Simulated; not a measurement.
Nudged elastic band run: F3H3OSi

Input:

```yaml
crystal:
  periodic: [false, false, false]
  atoms:
    - { symbol: Si, position_ang: [-0.134463, 0.114578, -0.017803] }
    - { symbol: O, position_ang: [-0.081082, -0.074836, 1.651401] }
    - { symbol: H, position_ang: [-0.905577, 0.091228, 2.147401] }
    - { symbol: H, position_ang: [1.230241, 0.244885, -0.546265] }
    - { symbol: F, position_ang: [-1.003901, 1.457189, -0.321767] }
    - { symbol: F, position_ang: [-0.955829, -1.102722, -0.705285] }
    - { symbol: F, position_ang: [1.493813, -2.048337, 1.167713] }
    - { symbol: H, position_ang: [0.975297, -1.467584, 1.714905] }
basis:
  gaussian: { orbitals: def2-SVP }
hamiltonian:
  xc: blyp
  dispersion: d4
neb:
  order_check: false
  images: 5
  f_tol: 0.05
  max_iterations: 60
  final_atoms:
    - { symbol: Si, position_ang: [0.01694282, -0.45611669, -0.32460167] }
    - { symbol: O, position_ang: [0.57763268, 0.13413344, 2.14515445] }
    - { symbol: H, position_ang: [-0.32052124, 0.42886174, 2.40159169] }
    - { symbol: H, position_ang: [1.18154005, 0.43428697, -0.41865227] }
    - { symbol: F, position_ang: [-1.34804694, 0.21726654, 0.26222948] }
    - { symbol: F, position_ang: [-0.37981442, -0.86237501, -1.85055965] }
    - { symbol: F, position_ang: [0.27708953, -1.89392953, 0.40104575] }
    - { symbol: H, position_ang: [0.61367652, -0.78772646, 2.47409222] }
  initial_path:
    images:
      - { positions_ang: [[-0.134463, 0.114578, -0.017803], [-0.081082, -0.074836, 1.651401], [-0.905577, 0.091228, 2.147401], [1.230241, 0.244885, -0.546265], [-1.003901, 1.457189, -0.321767], [-0.955829, -1.102722, -0.705285], [1.493813, -2.048337, 1.167713], [0.975297, -1.467584, 1.714905]] }
      - { positions_ang: [[-0.09270187, 0.07962905, -0.00966348], [-0.04716205, -0.05701724, 1.77965318], [-0.89835251, -0.04173867, 2.2256849], [1.27360073, 0.1688626, -0.53075428], [-0.92431746, 1.40988998, -0.37846786], [-0.89269352, -1.16154907, -0.6473973], [1.32425705, -1.86472071, 0.96681465], [0.87586863, -1.31895493, 1.68443019]] }
      - { positions_ang: [[-0.05094075, 0.0446801, -0.00152397], [-0.01324211, -0.03919847, 1.90790535], [-0.89112802, -0.17470535, 2.30396881], [1.31696047, 0.0928402, -0.51524356], [-0.84473392, 1.36259096, -0.43516873], [-0.82955804, -1.22037615, -0.5895096], [1.1547011, -1.68110442, 0.7659163], [0.77644027, -1.17032587, 1.65395539]] }
      - { positions_ang: [[-0.00917962, 0.00973115, 0.00661555], [0.02067784, -0.02137971, 2.03615753], [-0.88390354, -0.30767202, 2.38225271], [1.3603202, 0.01681779, -0.49973284], [-0.76515038, 1.31529195, -0.49186959], [-0.76642256, -1.27920322, -0.5316219], [0.98514515, -1.49748813, 0.56501795], [0.6770119, -1.0216968, 1.62348058]] }
      - { positions_ang: [[-0.00047214, -0.14555147, -0.10379019], [0.20632945, 0.03045801, 2.07248984], [-0.69610944, -0.06216076, 2.38869904], [1.30072682, 0.15597419, -0.47270598], [-0.95944923, 0.94928348, -0.24050323], [-0.63755318, -1.14026048, -0.97126782], [0.74912661, -1.62963527, 0.51036055], [0.65590011, -0.94370669, 1.9070178]] }
      - { positions_ang: [[0.00823534, -0.30083408, -0.21419593], [0.39198106, 0.08229573, 2.10882214], [-0.50831534, 0.18335049, 2.39514537], [1.24113344, 0.29513058, -0.44567913], [-1.15374808, 0.58327501, 0.01086312], [-0.5086838, -1.00131775, -1.41091373], [0.51310807, -1.7617824, 0.45570315], [0.63478831, -0.86571657, 2.19055501]] }
      - { positions_ang: [[0.01694282, -0.45611669, -0.32460167], [0.57763268, 0.13413344, 2.14515445], [-0.32052124, 0.42886174, 2.40159169], [1.18154005, 0.43428697, -0.41865227], [-1.34804694, 0.21726654, 0.26222948], [-0.37981442, -0.86237501, -1.85055965], [0.27708953, -1.89392953, 0.40104575], [0.61367652, -0.78772646, 2.47409222]] }
```

Launched with:

```bash
$ dft run input.yaml --threads 2 --pin off --max-ram 3072MiB --backend cpu --events-out ev --progress --plain --runs-dir out
```

Output, in part (warnings, iteration lines, the closing report on the highest movable image, with atoms numbered from 0):

```
NEB end point (image 0): max|allowed force component| = 1.385e-2 eV/Å (the criterion of neb.relax_end_points is 1.000e-2)
NEB end point (image 6): max|allowed force component| = 8.215e-3 eV/Å (the criterion of neb.relax_end_points is 1.000e-2)
NEB iter   1: max|band force component| = 9.025e0 eV/Å  barrier→ = 2.6945 eV  barrier← = 3.1147 eV  Δτ_max = 0.1933 Å  (184 SCF iters)
NEB iter   2: max|band force component| = 5.509e0 eV/Å  barrier→ = 1.1188 eV  barrier← = 1.5390 eV  Δτ_max = 0.2000 Å  (158 SCF iters)
NEB iter   3: max|band force component| = 1.892e0 eV/Å  barrier→ = 0.7355 eV  barrier← = 1.1556 eV  Δτ_max = 0.2000 Å  (154 SCF iters)
NEB iter   4: max|band force component| = 1.265e0 eV/Å  barrier→ = 0.6271 eV  barrier← = 1.0472 eV  Δτ_max = 0.1111 Å  (146 SCF iters)
NEB iter   5: max|band force component| = 6.290e-1 eV/Å  barrier→ = 0.6097 eV  barrier← = 1.0299 eV  Δτ_max = 0.0804 Å  (140 SCF iters)
NEB iter   6: max|band force component| = 3.116e-1 eV/Å  barrier→ = 0.5708 eV  barrier← = 0.9910 eV  CI = image 2  Δτ_max = 0.0885 Å  (140 SCF iters)
NEB iter   7: max|band force component| = 6.366e-1 eV/Å  barrier→ = 0.5953 eV  barrier← = 1.0154 eV  CI = image 2  Δτ_max = 0.0442 Å  (140 SCF iters)
NEB iter   8: max|band force component| = 1.794e-1 eV/Å  barrier→ = 0.5848 eV  barrier← = 1.0050 eV  CI = image 2  Δτ_max = 0.0881 Å  (141 SCF iters)
NEB iter   9: max|band force component| = 1.477e-1 eV/Å  barrier→ = 0.5643 eV  barrier← = 0.9845 eV  CI = image 2  Δτ_max = 0.0891 Å  (137 SCF iters)
NEB iter  10: max|band force component| = 1.493e-1 eV/Å  barrier→ = 0.5506 eV  barrier← = 0.9708 eV  CI = image 2  Δτ_max = 0.0883 Å  (138 SCF iters)
NEB iter  11: max|band force component| = 3.003e-1 eV/Å  barrier→ = 0.5467 eV  barrier← = 0.9669 eV  CI = image 2  Δτ_max = 0.0446 Å  (137 SCF iters)
NEB iter  12: max|band force component| = 1.345e-1 eV/Å  barrier→ = 0.5462 eV  barrier← = 0.9664 eV  CI = image 2  Δτ_max = 0.0874 Å  (143 SCF iters)
NEB iter  13: max|band force component| = 1.764e-1 eV/Å  barrier→ = 0.5456 eV  barrier← = 0.9658 eV  CI = image 2  Δτ_max = 0.0882 Å  (139 SCF iters)
NEB iter  14: max|band force component| = 2.151e-1 eV/Å  barrier→ = 0.5454 eV  barrier← = 0.9656 eV  CI = image 2  Δτ_max = 0.0872 Å  (138 SCF iters)
NEB iter  15: max|band force component| = 2.890e-1 eV/Å  barrier→ = 0.5453 eV  barrier← = 0.9655 eV  CI = image 2  Δτ_max = 0.1715 Å  (127 SCF iters)
NEB iter  16: max|band force component| = 3.848e-1 eV/Å  barrier→ = 0.5453 eV  barrier← = 0.9655 eV  CI = image 2  Δτ_max = 0.1935 Å  (132 SCF iters)
NEB iter  17: max|band force component| = 3.176e-1 eV/Å  barrier→ = 0.5453 eV  barrier← = 0.9655 eV  CI = image 2  Δτ_max = 0.1479 Å  (129 SCF iters)
NEB iter  18: max|band force component| = 1.724e-1 eV/Å  barrier→ = 0.5453 eV  barrier← = 0.9655 eV  CI = image 2  Δτ_max = 0.0447 Å  (124 SCF iters)
NEB iter  19: max|band force component| = 1.234e-1 eV/Å  barrier→ = 0.5453 eV  barrier← = 0.9655 eV  CI = image 2  Δτ_max = 0.0525 Å  (120 SCF iters)
NEB iter  20: max|band force component| = 6.248e-2 eV/Å  barrier→ = 0.5453 eV  barrier← = 0.9655 eV  CI = image 2  Δτ_max = 0.0281 Å  (115 SCF iters)
NEB iter  21: max|band force component| = 5.360e-2 eV/Å  barrier→ = 0.5453 eV  barrier← = 0.9655 eV  CI = image 2  Δτ_max = 0.0155 Å  (120 SCF iters)
NEB iter  22: max|band force component| = 1.841e-2 eV/Å  barrier→ = 0.5453 eV  barrier← = 0.9655 eV  CI = image 2  Δτ_max = 0.0000 Å  (253 SCF iters)
Total energy: -18116.57008013 eV, -665.7716705924 hartree
Atom 0 at     0.127493    -0.150748     0.012172 Å, force    -0.000367     0.000672    -0.000322 eV/Å
Atom 1 at    -0.003530    -0.132059     1.832398 Å, force     0.000103    -0.000211    -0.000136 eV/Å
Atom 2 at    -0.875779     0.021662     2.247971 Å, force     0.000091     0.000057    -0.000015 eV/Å
Atom 3 at     1.361119     0.292330    -0.663827 Å, force     0.001031    -0.001480     0.000659 eV/Å
Atom 4 at    -0.819212     1.192461    -0.137827 Å, force    -0.000932     0.000328     0.000478 eV/Å
Atom 5 at    -0.867743    -1.237745    -0.687557 Å, force     0.000225    -0.000403     0.000132 eV/Å
Atom 6 at     1.132368    -1.624990     0.752792 Å, force     0.000021     0.000759    -0.000913 eV/Å
Atom 7 at     0.563783    -1.146511     1.734179 Å, force    -0.000172     0.000277     0.000117 eV/Å
Dipole moment:    -0.072325     0.045516     0.593250 e Å
```

The forces met the threshold. A vibrational analysis at the climbing image gives one clearly imaginary mode, 651i cm⁻¹: a first-order saddle point. The orbitals stay closed-shell, which can raise the energy where a bond breaks towards radicals; this wasn't checked here.

Final band (atoms are numbered from 1 in the order of the input):

```tsv
image	path coordinate (Å)	energy (kcal/mol)	Si1–O2 (Å)	F7–H8 (Å)	Si1–F7 (Å)
0	0.00	0.0	1.68	0.95	2.96
1	0.57	3.3	1.71	0.98	2.39
2	1.13	12.6	1.83	1.23	1.93
3	2.49	-0.4	2.23	2.14	1.66
4	3.85	-3.3	3.48	2.25	1.62
5	5.21	-5.7	3.32	2.25	1.62
6	6.57	-9.7	2.60	2.37	1.63
```

The run took 3.8 min on 2 threads of Arm Neoverse N1 (shared host), peak memory 0.13 GiB.
